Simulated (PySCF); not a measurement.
C₄H₅BFN, SMILES B1([C@@H](C#N)CC1)F. Atoms are numbered in the order given.

```xyz
12

N      2.7671     0.0848    -0.3998
C      1.6206     0.2268    -0.5056
C      0.1826     0.3637    -0.6077
C     -0.6791    -0.8628    -1.1012
C     -1.8070    -0.6426    -0.0389
B     -0.7636     0.2881     0.6783
F     -0.6004     0.7135     1.9101
H     -0.0690     1.2644    -1.1963
H     -0.1391    -1.8054    -0.9352
H     -0.9821    -0.8112    -2.1567
H     -2.6626    -0.0836    -0.4550
H     -2.1979    -1.5304     0.4797
```

Geometry optimised at B3LYP-D3(BJ)/def2-SVP. The structure was generated by enumeration; whether it is a known compound was not checked.

Level of theory: CAM-B3LYP/def2-TZVP run with PySCF.

ESP charges are fitted to the potential on shells at 1.4 to 2.0 van der Waals radii. Atomic charges (e):

| atom | IAO | Löwdin | ESP fit | Mulliken | meta-Löwdin |
|---|---|---|---|---|---|
| N1 | -0.27 | 0.05 | -0.46 | 0.01 | -0.24 |
| C2 | 0.15 | -0.17 | 0.31 | -0.23 | 0.11 |
| C3 | -0.34 | ___ | -0.26 | -0.14 | -0.25 |
| C4 | -0.22 | ___ | 0.05 | -0.19 | -0.17 |
| C5 | -0.46 | -0.17 | -0.51 | -0.32 | -0.36 |
| B6 | 0.60 | -0.58 | 0.61 | 0.39 | 0.51 |
| F7 | -0.28 | ___ | -0.28 | -0.22 | -0.26 |
| H8 | 0.19 | ___ | 0.13 | 0.15 | 0.16 |
| H9 | 0.15 | 0.15 | 0.08 | 0.14 | 0.12 |
| H10 | 0.15 | 0.13 | 0.04 | 0.13 | 0.12 |
| H11 | 0.16 | ___ | 0.14 | 0.14 | 0.14 |
| H12 | 0.16 | ___ | 0.15 | 0.14 | 0.13 |

Q: Some entries are withheld; supply them. (The exact figures need the calculation; the answer reports its results.)

A: 
- C3, Löwdin: -0.14
- C4, Löwdin: -0.15
- F7, Löwdin: 0.37
- H8, Löwdin: 0.20
- H11, Löwdin: 0.17
- H12, Löwdin: 0.15

Q: Give the Mayer and Wiberg (Löwdin basis) orders of the bonds. (An estimate is asked for; the answer gives what the named calculation found.)

A: 
```tsv
bond	Mayer	Wiberg
N1–C2	3.12	3.31
C2–C3	0.98	1.26
C3–C4	0.91	1.03
C4–C5	0.92	1.12
C3–B6	0.95	1.06
C5–B6	1.03	1.21
B6–F7	1.28	2.14
C3–H8	0.92	0.74
C4–H9	0.97	0.85
C4–H10	0.96	0.87
C5–H11	0.94	0.81
C5–H12	0.96	0.84
```
